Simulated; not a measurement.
# Nudged elastic band run: CH$_{4}$ClGa

Input file:

```yaml
crystal:
  periodic: [false, false, false]
  atoms:
    - { symbol: Ga, position_ang: [0.300396, -0.105748, 0.5798] }
    - { symbol: H, position_ang: [-0.240945, -0.443236, 2.00756] }
    - { symbol: C, position_ang: [2.176001, 0.061658, -0.004365] }
    - { symbol: H, position_ang: [2.71545, -0.871172, 0.179295] }
    - { symbol: H, position_ang: [2.245279, 0.301905, -1.065343] }
    - { symbol: H, position_ang: [2.681446, 0.845666, 0.565542] }
    - { symbol: Cl, position_ang: [-1.247727, 0.210828, -0.920289] }
basis:
  gaussian: { orbitals: def2-SVP }
hamiltonian:
  xc: hf
neb:
  order_check: false
  images: 7
  f_tol: 0.03
  max_iterations: 60
  final_atoms:
    - { symbol: Ga, position_ang: [-2.6475131, -1.09031114, -0.60707084] }
    - { symbol: H, position_ang: [2.3233903, 0.1168232, 1.73724276] }
    - { symbol: C, position_ang: [2.52791469, 0.10390559, 0.66638045] }
    - { symbol: H, position_ang: [2.92845755, -0.87057072, 0.38606375] }
    - { symbol: H, position_ang: [1.60756396, 0.29407761, 0.11511525] }
    - { symbol: H, position_ang: [3.25921892, 0.87682294, 0.4290492] }
    - { symbol: Cl, position_ang: [-1.36913232, 0.56915353, -1.38458056] }
  initial_path:
    images:
      - { positions_ang: [[0.300396, -0.105748, 0.5798], [-0.240945, -0.443236, 2.00756], [2.176001, 0.061658, -0.004365], [2.71545, -0.871172, 0.179295], [2.245279, 0.301905, -1.065343], [2.681446, 0.845666, 0.565542], [-1.247727, 0.210828, -0.920289]] }
      - { positions_ang: [[0.22528894, -0.08733601, 0.43557852], [0.0779206, -0.33470658, 1.86538663], [2.16801909, 0.05212739, 0.09491279], [2.66180416, -0.9066387, 0.18910406], [2.18190187, 0.35910339, -0.94469523], [2.73623111, 0.7792624, 0.67025367], [-1.42126576, 0.13808912, -0.96834043]] }
      - { positions_ang: [[0.15018188, -0.06892403, 0.29135703], [0.3967862, -0.22617716, 1.72321325], [2.16003718, 0.04259677, 0.19419057], [2.60815831, -0.9421054, 0.19891313], [2.11852474, 0.41630178, -0.82404747], [2.79101622, 0.71285879, 0.77496534], [-1.59480453, 0.06535024, -1.01639185]] }
      - { positions_ang: [[0.07507482, -0.05051204, 0.14713555], [0.7156518, -0.11764773, 1.58103988], [2.15205527, 0.03306616, 0.29346836], [2.55451247, -0.9775721, 0.20872219], [2.05514761, 0.47350017, -0.7033997], [2.84580133, 0.64645519, 0.87967701], [-1.76834329, -0.00738864, -1.06444328]] }
      - { positions_ang: [[-3.224e-05, -0.03210005, 0.00291406], [1.0345174, -0.00911831, 1.4388665], [2.14407336, 0.02353554, 0.39274615], [2.50086663, -1.0130388, 0.21853125], [1.99177047, 0.53069856, -0.58275194], [2.90058643, 0.58005158, 0.98438867], [-1.94188205, -0.08012752, -1.11249471]] }
      - { positions_ang: [[-0.66190246, -0.29665282, -0.14958216], [1.35673562, 0.02236707, 1.51346057], [2.24003369, 0.04362805, 0.46115472], [2.60776436, -0.97742178, 0.26041438], [1.89571885, 0.47154332, -0.40828514], [2.99024456, 0.65424442, 0.84555381], [-1.79869462, 0.08219274, -1.18051617]] }
      - { positions_ang: [[-1.32377267, -0.5612056, -0.30207839], [1.67895385, 0.05385244, 1.58805463], [2.33599403, 0.06372056, 0.5295633], [2.71466209, -0.94180476, 0.3022975], [1.79966722, 0.41238808, -0.23381834], [3.07990268, 0.72843726, 0.70671894], [-1.65550719, 0.24451301, -1.24853763]] }
      - { positions_ang: [[-1.98564289, -0.82575837, -0.45457462], [2.00117207, 0.08533782, 1.6626487], [2.43195436, 0.08381307, 0.59797187], [2.82155982, -0.90618774, 0.34418062], [1.70361559, 0.35323285, -0.05935155], [3.1695608, 0.8026301, 0.56788407], [-1.51231976, 0.40683327, -1.3165591]] }
      - { positions_ang: [[-2.6475131, -1.09031114, -0.60707084], [2.3233903, 0.1168232, 1.73724276], [2.52791469, 0.10390559, 0.66638045], [2.92845755, -0.87057072, 0.38606375], [1.60756396, 0.29407761, 0.11511525], [3.25921892, 0.87682294, 0.4290492], [-1.36913232, 0.56915353, -1.38458056]] }
```

Command:

```bash
$ dft run input.yaml --threads 1 --pin off --max-ram 2048MiB --backend cpu --events-out ev --progress --plain --runs-dir out
```

Output, in part (warnings, iteration lines, the closing report on the highest movable image, with atoms numbered from 0):

```
NEB end point (image 0): max|allowed force component| = 4.370e-3 eV/Å (the criterion of neb.relax_end_points is 1.000e-2)
NEB end point (image 8): max|allowed force component| = 1.628e-2 eV/Å (the criterion of neb.relax_end_points is 1.000e-2)
NEB iter   1: max|band force component| = 9.187e1 eV/Å  barrier→ = 29.1862 eV  barrier← = 29.5478 eV  Δτ_max = 0.1986 Å  (304 SCF iters)
NEB iter   2: max|band force component| = 4.226e1 eV/Å  barrier→ = 11.8767 eV  barrier← = 12.2383 eV  Δτ_max = 0.2000 Å  (223 SCF iters)
NEB iter   3: max|band force component| = 2.186e1 eV/Å  barrier→ = 5.1453 eV  barrier← = 5.5069 eV  Δτ_max = 0.2000 Å  (227 SCF iters)
NEB iter   4: max|band force component| = 1.113e1 eV/Å  barrier→ = 5.0348 eV  barrier← = 5.3964 eV  Δτ_max = 0.1983 Å  (237 SCF iters)
NEB iter   5: max|band force component| = 5.563e0 eV/Å  barrier→ = 4.3911 eV  barrier← = 4.7527 eV  Δτ_max = 0.2000 Å  (230 SCF iters)
NEB iter   6: max|band force component| = 2.622e0 eV/Å  barrier→ = 3.8932 eV  barrier← = 4.2547 eV  Δτ_max = 0.1999 Å  (225 SCF iters)
NEB iter   7: max|band force component| = 1.236e0 eV/Å  barrier→ = 3.9940 eV  barrier← = 4.3556 eV  Δτ_max = 0.2000 Å  (217 SCF iters)
NEB iter   8: max|band force component| = 9.962e-1 eV/Å  barrier→ = 3.1188 eV  barrier← = 3.4804 eV  Δτ_max = 0.1003 Å  (215 SCF iters)
NEB iter   9: max|band force component| = 5.350e-1 eV/Å  barrier→ = 2.7869 eV  barrier← = 3.1485 eV  Δτ_max = 0.1005 Å  (218 SCF iters)
NEB iter  10: max|band force component| = 6.312e-1 eV/Å  barrier→ = 2.7293 eV  barrier← = 3.0909 eV  Δτ_max = 0.2000 Å  (220 SCF iters)
NEB iter  11: max|band force component| = 5.835e-1 eV/Å  barrier→ = 2.8858 eV  barrier← = 3.2474 eV  Δτ_max = 0.2000 Å  (209 SCF iters)
NEB iter  12: max|band force component| = 3.495e0 eV/Å  barrier→ = 3.2746 eV  barrier← = 3.6362 eV  CI = image 3  Δτ_max = 0.2000 Å  (215 SCF iters)
NEB iter  13: max|band force component| = 3.101e0 eV/Å  barrier→ = 3.8350 eV  barrier← = 4.1966 eV  CI = image 3  Δτ_max = 0.2000 Å  (214 SCF iters)
NEB iter  14: max|band force component| = 1.915e0 eV/Å  barrier→ = 4.2938 eV  barrier← = 4.6554 eV  CI = image 3  Δτ_max = 0.1927 Å  (221 SCF iters)
NEB iter  15: max|band force component| = 1.625e0 eV/Å  barrier→ = 4.1714 eV  barrier← = 4.5330 eV  CI = image 3  Δτ_max = 0.1000 Å  (209 SCF iters)
NEB iter  16: max|band force component| = 1.335e0 eV/Å  barrier→ = 4.1382 eV  barrier← = 4.4998 eV  CI = image 3  Δτ_max = 0.1678 Å  (212 SCF iters)
NEB iter  17: max|band force component| = 3.562e-1 eV/Å  barrier→ = 4.0924 eV  barrier← = 4.4540 eV  CI = image 3  Δτ_max = 0.0957 Å  (214 SCF iters)
NEB iter  18: max|band force component| = 1.558e-1 eV/Å  barrier→ = 4.0769 eV  barrier← = 4.4385 eV  CI = image 3  Δτ_max = 0.0415 Å  (213 SCF iters)
NEB iter  19: max|band force component| = 1.085e-1 eV/Å  barrier→ = 4.0745 eV  barrier← = 4.4361 eV  CI = image 3  Δτ_max = 0.0257 Å  (209 SCF iters)
NEB iter  20: max|band force component| = 6.204e-2 eV/Å  barrier→ = 4.0738 eV  barrier← = 4.4354 eV  CI = image 3  Δτ_max = 0.0154 Å  (201 SCF iters)
NEB iter  21: max|band force component| = 2.541e-2 eV/Å  barrier→ = 4.0737 eV  barrier← = 4.4352 eV  CI = image 3  Δτ_max = 0.0000 Å  (405 SCF iters)
Total energy: -65917.76667710 eV, -2422.4332447162 hartree
Atom 0 at    -0.226798     0.072362     0.691201 Å, force     0.024241     0.000586     0.004209 eV/Å
Atom 1 at     0.988660     0.316835     1.605826 Å, force    -0.006462     0.002754     0.003890 eV/Å
Atom 2 at     1.998473     0.020549     0.182545 Å, force    -0.025798     0.017276    -0.010747 eV/Å
Atom 3 at     2.113394    -0.990627    -0.220036 Å, force     0.009590    -0.009585    -0.004061 eV/Å
Atom 4 at     2.066901     0.764824    -0.617766 Å, force     0.000360    -0.008480     0.005819 eV/Å
Atom 5 at     2.787496     0.207736     0.912771 Å, force    -0.004629    -0.003654     0.002045 eV/Å
Atom 6 at    -1.098226    -0.391779    -1.212341 Å, force     0.002698     0.001103    -0.001156 eV/Å
Dipole moment:     0.166310     0.055041     0.215635 e Å
```

It converged. Neighbouring images differ by up to 4.0 eV, so the band resolves the path poorly. A vibrational analysis at the climbing image gives one clearly imaginary mode, 1818i cm⁻¹: a first-order saddle point. The orbitals stay closed-shell, which can raise the energy where a bond breaks towards radicals; this wasn't checked here.

Final band (atoms are numbered from 1 in the order of the input):

| image | path coordinate (Å) | energy (eV) | Ga1–H2 (Å) | Ga1–C3 (Å) | H2–C3 (Å) |
| --- | --- | --- | --- | --- | --- |
| 0 | 0.00 | 0.00 | 1.56 | 1.97 | 3.19 |
| 1 | 0.92 | 0.00 | 1.56 | 1.97 | 3.20 |
| 2 | 1.85 | 0.77 | 1.52 | 1.95 | 2.62 |
| 3 | 2.77 | 4.07 | 1.54 | 2.28 | 1.77 |
| 4 | 3.70 | 0.11 | 2.18 | 2.93 | 1.11 |
| 5 | 4.62 | -0.32 | 3.23 | 3.87 | 1.09 |
| 6 | 5.55 | -0.35 | 3.93 | 4.38 | 1.09 |
| 7 | 6.47 | -0.36 | 4.67 | 4.87 | 1.09 |
| 8 | 7.40 | -0.36 | 5.63 | 5.46 | 1.09 |

Time of the run: 4.2 min on 1 thread of AMD EPYC 7R43 64-Core Processor (Zen 3), on a shared host, peak memory 0.17 GiB.
